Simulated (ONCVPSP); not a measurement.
Building the ONCV potential for gold (PBE, scalar-relativistic).

ONCVPSP 4.0.1 was run on this input:

```
# ATOM AND REFERENCE CONFIGURATION
# atsym  z   nc   nv     iexc    psfile
  Au 79.00   11    2        4      upf
#
#   n    l    f
    1    0    2.00
    2    0    2.00
    2    1    6.00
    3    0    2.00
    3    1    6.00
    3    2   10.00
    4    0    2.00
    4    1    6.00
    4    2   10.00
    4    3   14.00
    5    0    2.00
    5    1    6.00
    5    2    8.00
#
# PSEUDOPOTENTIAL AND OPTIMIZATION
# lmax
    2
#
#   l,   rc,      ep,       ncon, nbas, qcut
    0    1.25    0.29    4    8    5.60
    1    1.15    0.00    4    9    6.60
    2    1.35    0.00    4    8    6.40
#
# LOCAL POTENTIAL
# lloc, lpopt,  rc(5),   dvloc0
    4    5    1.05    0.00
#
# VANDERBILT-KLEINMAN-BYLANDER PROJECTORs
# l, nproj, debl
    0    2    3.50
    1    2    2.10
    2    2    1.70
#
# MODEL CORE CHARGE
# icmod, fcfact, rcfact
    0    0.00    0.00
#
# LOG DERIVATIVE ANALYSIS
# epsh1, epsh2, depsh
   -5.00    5.00    0.04
#
# OUTPUT GRID
# rlmax, drl
    6.00    0.01
#
# TEST CONFIGURATIONS
# ncnf
    4
# nvcnf
#   n    l    f
    3
    5    1    6.00
    5    2   10.00
    6    0    1.00
#
    2
    5    1    6.00
    5    2   10.00
#
    2
    5    1    6.00
    5    2    9.00
#
    3
    5    1    5.00
    5    2   10.00
    6    0    1.00
#
```

Command:

```bash
oncvpsp.x < Au.dat > Au.out
```

Resulting log (shortened: citation, most of the input echo, consistency checks and plot data are left out):

```
ONCVPSP  (Optimized Norm-Conservinng Vanderbilt PSeudopotential)
scalar-relativistic version 4.0.1

#   n    l    f        energy (Ha)
    1    0    2.00    -2.9702770E+03
    2    0    2.00    -5.2517380E+02
    2    1    6.00    -4.5411922E+02
    3    0    2.00    -1.2498366E+02
    3    1    6.00    -1.0437852E+02
    3    2   10.00    -8.2392472E+01
    4    0    2.00    -2.8181947E+01
    4    1    6.00    -2.1426871E+01
    4    2   10.00    -1.3323102E+01
    4    3   14.00    -4.3267358E+00
    5    0    2.00    -5.3159918E+00
    5    1    6.00    -3.5161866E+00
    5    2    8.00    -1.4930647E+00

Reference configufation results
  iterations    21
  all-electron total energy (Ha)   -1.90095003D+04

Begin loop to  construct optimized pseudo wave functions
and semi-local pseudopoentials for all angular momenta

   Wellstate for l =  0  n =  8
     eigenvalue =   0.2900
     asymptotic potential =   0.7900
     half-point radius =  4.7346

   Wellstate for l =  0  n =  9
     eigenvalue =   3.7900
     asymptotic potential =   4.2900
     half-point radius =  3.0441

Calculating optimized projector #   1

 for l=   0

    Fraction of norm inside rc  0.016337
    Optimizing pswf for qcut=   5.61 a_B^-1,  ecut=  15.72 Ha

optimize: ERROR ps0norm > uunorm, code will stop
```

The run stopped because the continuity conditions at rc already need more norm inside rc than the all-electron wave has, so norm conservation cannot be met.

The run took about 0.48 s on one core of a shared server CPU.
